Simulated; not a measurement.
Several starts with the same atoms were relaxed. In2H6. Multiplicity 1 throughout.

Each start was first relaxed at a cheaper level, as named. Atoms are numbered as in the pre-relaxed start A:

```xyz
8

In     0.0000     0.0000    -1.4883
In     0.0000     0.0000     1.4883
H      0.0000     1.5757    -2.1539
H      0.0000    -1.5757    -2.1539
H      0.0000     1.5757     2.1539
H      0.0000    -1.5757     2.1539
H      1.2656     0.0000     0.0000
H     -1.2656     0.0000     0.0000
```
Charge 0, spin multiplicity 1.

The numbers are results of frozen-core MP2/def2-TZVP with def2 ECPs, restricted, not measurements.

|  | start | first stationary point | final structure | point group | ΔE (kcal/mol) |
|---|---|---|---|---|---|
| A | two intended bridges, planar ring; pre-relaxed with B3LYP (VWN5)-D3(BJ)/def2-TZVP with def2 ECPs | minimum | network as at the start; three-dimensional, 9 bonds (2 H with 2 neighbours, 2 In with 5 neighbours) | D2h | 0.0 |
| B | two monomers face to face; pre-relaxed with B3LYP (VWN5)-D3(BJ)/def2-TZVP with def2 ECPs | no bound minimum reached | same bonds; against C: another conformation or arrangement | D3d | 26.3 |
| C | direct bond, ends eclipsed; pre-relaxed with B3LYP (VWN5)-D3(BJ)/def2-TZVP with def2 ECPs | no bound minimum reached | separated H3In + H3In (closest contact H···H 11.5 Å), [InH3].[InH3] | D3h | 26.3 |

ΔE is the electronic energy of the final structure above the lowest one found. Bonds are judged by distance (1.2 times the sum of covalent radii, 1.32 for bridging hydrogen, 1.5 where pieces are held stiffly; atoms across a flat four-ring of two O, N, S or halogen bridges, and doubly bridged s-block atoms, are not joined). These are local relaxations, not a global search.
Spin–orbit coupling is left out, which matters for heavy atoms.
B, C: Distances between the pieces and their soft modes are only loosely converged.
